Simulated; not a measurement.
System: GaNH5F, charge 0, singlet. GaNH5F (SMILES N.[F][GaH2]).
B3LYP-D3(BJ)/def2-TZVP minimum from the program:
```xyz
8

Ga    -0.3596    -0.1212     0.3573
H      0.1429    -1.1361     1.4431
H     -1.8352     0.0936    -0.1305
F      0.6270     1.3984     0.3047
N      0.6610    -0.7636    -1.4275
H      0.0672    -0.8759    -2.2421
H      1.2279    -1.5975    -1.3187
H      1.2758     0.0332    -1.5778
```

Total energies in cc-pVDZ, 20 correlated electrons, 16 frozen orbitals. UHF or UKS for unpaired electrons; spin-orbit terms are left out. Cores are frozen in correlated methods (noble-gas shells, and filled d and f shells in the p block). No relativity.

```csv
method,program,energy (Eh),minus CCSDT(Q) (mEh)
HF,unnamed code,-2080.08429,492.68
MP2,unnamed code,-2080.53605,40.92
CCSD,unnamed code,-2080.56682,10.15
CCSD(T),unnamed code,-2080.57536,1.61
CCSDT(Q),unnamed code,-2080.57697,0.00
```

Rough core times of the program's runs on a shared machine: CCSD(T) under 20 s, CCSDT(Q) 8 min.
